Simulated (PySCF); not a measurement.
Structure with atom numbers: `[H]/[N:1]=[CH:2]/[GeH3:3]`. Hydrogens are named by the atom that carries them.

Geometry: PBE0-D3(BJ)/def2-SVP; GIAO shifts from PySCF 2.14.0 with density-fitted response routines, gas phase, non-relativistic, averaged over equivalent atoms.

At PBE0/pcSseg-1 (100 basis functions, 4.8 s wall time on 1 thread of an x86-64 server CPU, shared host):
```
 atoms  δ (ppm)
    N1    432.3
    C2    191.9
   Ge3   -236.6
 H(N1)    12.01
 H(C2)     9.18
H(Ge3)     4.22
```

References, each an isolated molecule treated in the same way: NH3 for 15N (265.67 ppm); TMS for 13C (184.41 ppm) and 1H (31.27 ppm); GeMe4 for 73Ge (1330.28 ppm).

Problem. Predict the values at HF/pcSseg-2 on the same geometry.

Solution. 
```tsv
atoms	δ at HF/pcSseg-2	change
N1	419.9	-12.4
C2	195.5	+3.6
Ge3	-200.2	+36.4
H(N1)	11.40	-0.61
H(C2)	8.92	-0.26
H(Ge3)	3.95	-0.27
```

References, each an isolated molecule treated in the same way: 15N (σref 260.75) against NH3; TMS for 13C (σref 191.47) and 1H (σref 31.68); 73Ge (σref 1492.80) against GeMe4.

The largest change is at Ge3 (germanium bonded to C, 3 H). Cost: 205 basis functions, 6.1 s wall time on 1 thread of an x86-64 server CPU, shared host.

Relativistic effects, spin–orbit coupling among them, are left out; they matter for Ge and for the light atoms bonded to it. Experimental scales use liquid or dissolved standards, which lie at an offset from isolated NH3 (liquid NH3: subtract about 20 ppm). Unscaled 15N shifts of sp2 nitrogen come out 20 to 40 ppm too high even then.
